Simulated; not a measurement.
`[OH][Ge]1([F])[CH2][O]1` + H–F → `[F][Ge]1([F])[CH2][O]1` + H₂O at 500 K and 1 bar (ligand exchange at a Ge–O bond).

Computed with an electronic-structure code on PBE0-D4/def2-TZVP structures; ΔE is electronic, products minus reactants. CBS: MP2 limit from def2 TZ/QZ plus the TZ coupled-cluster correction, frozen cores. This one scheme is used for every species. For Ge outer-core shells are correlated without core-valence functions, which leaves a few kJ/mol of doubt a bond. Scalar relativity is left out up to krypton. Each species was taken in one conformer, which may not be the lowest.

| species | CCSD(T)/CBS energy (Eh) | H − E (kJ/mol) | S (J/(mol·K)) |
| --- | --- | --- | --- |
| `[OH][Ge]1([F])[CH2][O]1` | -2366.12191 | 162.7 | 389.9 |
| H–F | -100.39570 | 39.4 | 188.7 |
| `[F][Ge]1([F])[CH2][O]1` | -2390.14314 | 128.9 | 374.2 |
| H₂O | -76.37941 | 73.2 | 206.3 |

H − E and S are ideal-gas, rigid-rotor, harmonic terms from PBE0-D4/def2-TZVP, for one conformer and one mirror image of each species. 1 Eh = 2625.50 kJ/mol, R = 8.31446 J/(mol·K).

**Question.** By hand: ΔE, ΔH, ΔS and ΔG.

**Answer.** ΔE = (-2390.14314) + (-76.37941) − (-2366.12191) − (-100.39570) = -0.00494 Eh = -13.0 kJ/mol. Δ(H − E) = 128.9 + 73.2 − 162.7 − 39.4 = 0.0, so ΔH = -13.0 kJ/mol. ΔS = 374.2 + 206.3 − 389.9 − 188.7 = 1.9 J/(mol·K). ΔG = -13.0 − 500 × (1.9)/1000 = -13.9 kJ/mol.

**Question.** By hand: the equilibrium constant, and the temperature at which ΔG would vanish if ΔH and ΔS stayed fixed.

**Answer.** log₁₀ K = −ΔG/(RT ln 10) = 1.5. ΔH and −TΔS have one sign here, so there is no such temperature.

The number of gas molecules stays the same, so ΔS is small and ΔH decides. A doubt of 5 kJ/mol in ΔE shifts log₁₀ K by 0.5 here. Other conformers and mirror images would add mixing entropy, several J/(mol·K) or more a flexible species. These are equilibria of isolated gas molecules and say nothing of rates. Largest T1 diagnostic: 0.014 (customary marks: 0.02 for closed shells, 0.045 for open ones).

ΔS is within the doubt of such terms, so its sign, and with it that verdict, could turn.

Wall-clock times of runs on species here (2 to 8 atoms): PBE0-D4/def2-TZVP relaxation (4 runs), 0.76 to 75 s each; PBE0-D4/def2-TZVP vibrational analysis (4 runs), 0.8 s to 3.7 min each. They ran on 2 to 4 threads (processor not recorded). The program was a development build.
